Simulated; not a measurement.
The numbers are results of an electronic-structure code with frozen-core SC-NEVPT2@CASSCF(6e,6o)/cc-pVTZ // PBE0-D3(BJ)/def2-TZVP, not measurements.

Input:
```yaml
crystal:
  periodic: [false, false, false]
  atoms:
    - { symbol: N, position_ang: [-1.50425, -0.07852, 0.03819] }
    - { symbol: Si, position_ang: [0.082372, -0.696656, -0.236948] }
    - { symbol: N, position_ang: [1.480743, 0.277372, 0.029454] }
    - { symbol: H, position_ang: [-2.103904, 0.143788, -0.740949] }
    - { symbol: H, position_ang: [-2.03599, -0.385053, 0.837772] }
    - { symbol: H, position_ang: [2.074514, 0.104983, 0.825558] }
    - { symbol: H, position_ang: [2.006516, 0.634085, -0.75308] }
basis:
  gaussian: { orbitals: cc-pVTZ }
correlation:
  method: sc_nevpt2
  active_space: { window: { electrons: 6, orbitals: 6 } }
magnetization:
  spin_polarized: false
  initial_magnetization: 2
```

Output:

```
WARN dft: RAYON_NUM_THREADS=2 ignored (pool sized by the plan → 2); use --threads N
Functional definition: HF
872 factors; integrals over basis functions are off by at most 1.3e-3 eV
mean field evaluation 1: about -10885.7578 eV, gradient 4.0e1 eV
mean field evaluation 2: about -10885.7694 eV, gradient 4.0e1 eV
mean field evaluation 4: about -10889.5433 eV, gradient 4.0e0 eV
mean field evaluation 8: about -10889.6540 eV, gradient 9.9e-2 eV
mean field -10889.65410864 eV, -400.1874072197 hartree, gradient 4.5e-6 eV, S^2 2.000000; 0 other end points of the search recorded, 0 dependent functions left out
reference -10889.65410864 eV, -400.1874072197 hartree; 17, 15 occupied and 133, 135 virtual orbitals, 872 factors
state -10890.47945080 eV, -400.2177379847 hartree
state -10890.47945080 eV, -400.2177379847 hartree; corrected -10903.42065148 eV, -400.6933183378 hartree
Total energy: -10903.42065148 eV, -400.6933183378 hartree
```
